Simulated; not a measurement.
Isolated molecules relaxed with PBE0-D4/def2-TZVP; ΔE leaves out vibrations. CCSD(T)/CBS is the MP2 limit (def2-TZVPP, def2-QZVPP) plus CCSD(T) − MP2 in def2-TZVPP, frozen cores. This one scheme is used for every species. DFT in def2-TZVPP. B3LYP here is the variant with VWN-RPA as its local correlation; programs differ in this. Each species was taken in one conformer, which may not be the lowest.

Reaction (cleavage of the Si–B bond): `COB([SiH3])Cl` + `NBO` → `NBO[SiH3]` + `COBCl`

`COB([SiH3])Cl`:

Z-matrix (Å, degrees):
```
C
O 1 1.419
H 1 1.090 2 108.1
H 1 1.091 2 108.2 3 -118.0
H 1 1.090 2 111.7 3 121.0
B 2 1.335 1 126.9 3 -123.8
Cl 6 1.782 2 121.4 1 0.0
Si 6 2.023 2 120.6 1 -180.0
H 8 1.489 6 109.6 2 -120.5
H 8 1.489 6 109.6 2 121.4
H 8 1.487 6 112.1 2 0.4
```

`NBO`:

Z-matrix (Å, degrees):
```
N
B 1 1.397
H 1 1.003 2 122.7
H 1 1.006 2 122.6 3 -180.0
O 2 1.371 1 118.7 3 -180.0
H 2 1.202 1 119.9 3 -0.0
H 5 0.957 2 112.5 1 -180.0
```

`NBO[SiH3]`:

Z-matrix (Å, degrees):
```
Si
O 1 1.641
H 1 1.487 2 110.8
H 1 1.485 2 108.9 3 120.6
H 1 1.485 2 108.9 3 -120.6
B 2 1.370 1 132.6 3 0.2
N 6 1.395 2 119.4 1 179.9
H 6 1.202 2 120.9 1 -0.1
H 7 1.003 6 122.6 2 -180.0
H 7 1.006 6 122.7 2 0.0
```

`COBCl`:

Cartesian coordinates in Å:
```
C 0.789 -0.411 0.693
O -0.532 0.029 0.438
B -0.908 0.464 -0.766
Cl -2.569 0.989 -0.980
H 0.752 -1.448 1.031
H 1.413 -0.340 -0.202
H 1.215 0.206 1.485
H -0.161 0.509 -1.698
```

```tsv
level	ΔE (kcal/mol)	difference from CCSD(T)/CBS
PBE-D4	-19.3	5.5
B3LYP-D4	-24.8	0.0
ωB97X-V	-24.6	0.2
PBE	-19.9	4.9
r2SCAN	-23.8	1.0
PBE0	-22.0	2.8
B3LYP	-25.8	-1.0
HF/def2-TZVPP	-32.2	-7.4
MP2/def2-TZVPP	-26.3	-1.5
SCS-MP2/def2-TZVPP	-27.6	-2.8
CCSD/def2-TZVPP	-26.1	-1.3
CCSD(T)/def2-TZVPP	-25.0	-0.2
HF/def2-QZVPP	-32.7	-7.9
MP2/def2-QZVPP	-26.4	-1.6
HF/CBS(def2)	-32.8	-8.0
CCSD/CBS(def2)	-25.9	-1.1
CCSD(T)/CBS	-24.8	0
```

Largest T1 diagnostic among the species: 0.013.

In def2-TZVPP, CCSD(T) changes the Hartree–Fock value by +7.2 kcal/mol (the triples alone add +1.1 kcal/mol) and MP2 changes it by +5.8 kcal/mol. From PBE to PBE0 (25 % exact exchange), in def2-TZVPP and without D4, ΔE moves by −2.1 kcal/mol.

CCSD(T)/CBS has its own doubt, a few kJ/mol and more with outer-core shells, so smaller differences from it don't rank the levels.

Wall-clock times of runs on species here (7 to 11 atoms): PBE-D4/def2-TZVPP single point (4 runs), 1.5 to 2.7 s each on 2 to 4 threads; B3LYP-D4/def2-TZVPP single point (4 runs), 2.6 to 5.5 s each on 2 to 4 threads; wB97X-V/def2-TZVPP single point (4 runs), 3.9 to 8.5 s each on 2 to 4 threads; MP2/def2-QZVPP single point (3 runs), 17 to 24 s each on 2 to 4 threads; PBE0-D4/def2-TZVP relaxation (4 runs), 15 to 36 s each on 2 to 4 threads; PBE0-D4/def2-TZVP vibrational analysis (3 runs), 62 to 96 s each on 2 threads. They ran on AMD EPYC 7R13 or Arm Neoverse V2 (where recorded). Some hosts were shared, and the program was a development build.
